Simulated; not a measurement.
Reaction (substitution at a C–C bond): `CC(F)C1=C[SiH2]1` + `C#CO` → `C#COC(C)F` + `C1=C[SiH2]1`

Program: an electronic-structure code. Geometries: PBE0-D4/def2-TZVP. ΔE: electronic, gas phase. CCSD(T)/CBS adds triple-zeta CCSD(T) − MP2 to the extrapolated MP2 energy (def2 sets, frozen cores). This one scheme is used for every species. Functionals use def2-TZVPP. B3LYP here is the variant with VWN-RPA as its local correlation; programs differ in this. Each species was taken in one conformer, which may not be the lowest.

| level | ΔE (kJ/mol) | difference from CCSD(T)/CBS |
| --- | --- | --- |
| PBE-D4 | 30.0 | 1.5 |
| r2SCAN-D4 | 24.2 | -4.3 |
| ωB97X-V | 24.5 | -4.0 |
| B2PLYP | 25.2 | -3.3 |
| PBE | 27.7 | -0.8 |
| B3LYP | 23.9 | -4.6 |
| HF/def2-TZVPP | 17.4 | -11.1 |
| CCSD/def2-TZVPP | 25.9 | -2.6 |
| MP2/CBS(def2) | 33.3 | 4.8 |
| CCSD/CBS(def2) | 28.6 | 0.1 |
| CCSD(T)/CBS | 28.5 | 0 |

Largest T1 diagnostic among the species: 0.013.

In def2-TZVPP, CCSD(T) changes the Hartree–Fock value by +8.4 kJ/mol (the triples alone add −0.1 kJ/mol) and MP2 changes it by +13.2 kJ/mol. The D4 term adds +3.5 kJ/mol with B3LYP and +2.1 kJ/mol with PBE0; it sums over pairs of atoms, weighted by their polarisabilities, and B3LYP, whose exchange is more repulsive, gets the larger term.

CCSD(T)/CBS has its own doubt, a few kJ/mol and more with outer-core shells, so smaller differences from it don't rank the levels.

Wall times of runs on species here (5 to 13 atoms): PBE-D4/def2-TZVPP single point (4 runs), 0.5 to 2.6 s each; r2SCAN-D4/def2-TZVPP single point (4 runs), 1 to 4 s each; PBE0-D4/def2-TZVP relaxation (4 runs), 3.5 to 23 s each; CCSD(T)/def2-TZVPP single point (4 runs), 2.7 s to 8.1 min each. They ran on 2 to 4 threads of various Arm Neoverse and Intel Xeon processors. The hosts were shared, so the times are rough. The program was a development build.
